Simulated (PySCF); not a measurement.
SMILES Nc1c[c]ccc1 (C6H6N), doublet (PBE0/def2-SVP optimised geometry):

```
13

N     -1.533     1.789    -0.050
C     -0.774     0.639    -0.002
C     -1.388    -0.634     0.000
C     -0.562    -1.731     0.000
C      0.814    -1.731     0.000
C      1.406    -0.459     0.000
C      0.633     0.698    -0.001
H     -1.084     2.643     0.252
H     -2.497     1.712     0.245
H     -2.479    -0.724    -0.002
H      1.414    -2.643     0.000
H      2.497    -0.372     0.001
H      1.124     1.675    -0.006
```

Level of theory: unrestricted PBE0/def2-TZVP in PySCF.

What are the frontier orbital energies (α orbitals alone; a β orbital can be the lowest empty one) and the dipole moment?

HOMO-2 -7.29 eV, HOMO-1 -6.88 eV, HOMO -6.00 eV, LUMO -0.14 eV, LUMO+1 0.24 eV; dipole moment 2.37 D.

On the same geometry PySCF with unrestricted PBE/def2-TZVP gives HOMO-2 -6.23 eV, HOMO-1 -5.32 eV, HOMO -5.00 eV, LUMO -1.03 eV, LUMO+1 -0.65 eV; dipole moment 2.49 D.

Meta-Löwdin charges at PBE0/def2-TZVP: N1 -0.45, C2 0.13, C3 -0.20, C4 0.00, C5 -0.18, C6 -0.10, C7 -0.19, H8 0.24, H9 0.24, H10 0.12, H11 0.13, H12 0.12, H13 0.11.
